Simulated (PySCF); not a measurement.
**A survey of ¹⁹F NMR shifts**

Single conformer, equivalent nuclei averaged, no relativistic terms, no solvent. GFN2-xTB geometry; shieldings: GIAO PBE0/pcSseg-1; PySCF.

Shieldings were converted by a linear fit to measured shifts: ¹⁹F: δ = 146.13 − 0.903σ +14.6 on sp3 carbon (rms 6.0 ppm, 223 shifts, 7.0 ppm with the 5 outliers that the fit left out vs CFCl3, solution or neat liquid). A few per cent of atoms miss by over 2 rms, more outside the fitted compound classes.

(1) Give the ¹⁹F shifts of `C[C@@]12C[C@@H]1[C@@H]2C(F)F`, `FCC1(CF)[C@@H]2C[C@@H]21`, `CC1=C[C@@H](F)CC[C@H]1F`, `C=C1C[C@@H](CF)[C@@H]1F`, `CC(C)=C/C(F)=C/F`, `C#CC(F)(F)[SiH2][SiH2]N`.

(2) Match the shifts -94.0, -113.2, -126.0, -144.0, -214.1 ppm to `C=N[SiH2][C@@H](C)CCF`, `C=C(F)C[SiH2][SiH2][SiH2]Cl`, `C=C(C)/C(C)=C/C(F)F`, `F[C@]12CCC[C@](F)(C1)C2`, `C[S@](=O)/C(F)=C\Cl`.

## Answers

(1) 
```json
{"compound": "[CH3:1][C@@:2]12[CH2:3][C@@H:4]1[C@@H:5]2[CH:6]([F:7])[F:8]", "environment": "F7: fluorine of a CF2 group", "δ (ppm)": "-112.2"}
{"compound": "[CH3:1][C@@:2]12[CH2:3][C@@H:4]1[C@@H:5]2[CH:6]([F:7])[F:8]", "environment": "F8: fluorine of a CF2 group", "δ (ppm)": "-121.1"}
{"compound": "[F:1][CH2:2][C:3]1([CH2:4][F:5])[C@@H:6]2[CH2:7][C@H:8]12", "environment": "F5: fluorine on an sp3 carbon", "δ (ppm)": "-235.4"}
{"compound": "[F:1][CH2:2][C:3]1([CH2:4][F:5])[C@@H:6]2[CH2:7][C@H:8]12", "environment": "F1: fluorine on an sp3 carbon", "δ (ppm)": "-238.9"}
{"compound": "[CH3:1][C:2]1=[CH:3][C@@H:4]([F:5])[CH2:6][CH2:7][C@H:8]1[F:9]", "environment": "F9: fluorine on an sp3 carbon", "δ (ppm)": "-177.0"}
{"compound": "[CH3:1][C:2]1=[CH:3][C@@H:4]([F:5])[CH2:6][CH2:7][C@H:8]1[F:9]", "environment": "F5: fluorine on an sp3 carbon", "δ (ppm)": "-183.5"}
{"compound": "[CH2:1]=[C:2]1[CH2:3][C@@H:4]([CH2:5][F:6])[C@@H:7]1[F:8]", "environment": "F8: fluorine on an sp3 carbon", "δ (ppm)": "-170.5"}
{"compound": "[CH2:1]=[C:2]1[CH2:3][C@@H:4]([CH2:5][F:6])[C@@H:7]1[F:8]", "environment": "F6: fluorine on an sp3 carbon", "δ (ppm)": "-235.1"}
{"compound": "[CH3:1][C:2]([CH3:3])=[CH:4]/[C:5]([F:6])=[CH:7]/[F:8]", "environment": "F6: vinylic fluorine", "δ (ppm)": "-145.9"}
{"compound": "[CH3:1][C:2]([CH3:3])=[CH:4]/[C:5]([F:6])=[CH:7]/[F:8]", "environment": "F8: vinylic fluorine", "δ (ppm)": "-159.1"}
{"compound": "C#CC(F)(F)[SiH2][SiH2]N", "environment": "fluorine of a CF2 group (×2)", "δ (ppm)": "-92.4"}
```

(2) -94.0: C=C(F)C[SiH2][SiH2][SiH2]Cl (vinylic fluorine); -113.2: C=C(C)/C(C)=C/C(F)F (fluorine of a CF2 group); -126.0: C[S@](=O)/C(F)=C\Cl (vinylic fluorine); -144.0: F[C@]12CCC[C@](F)(C1)C2 (fluorine on an sp3 carbon); -214.1: C=N[SiH2][C@@H](C)CCF (fluorine on an sp3 carbon).

Run times: 11 timed runs behind this (PBE0/pcSseg-1 NMR shielding; inputs of 11 to 20 atoms) took 24 to 75 s of wall time each (median 39 s), on one thread of various Arm Neoverse and Intel Xeon processors. The hosts were shared with other jobs.
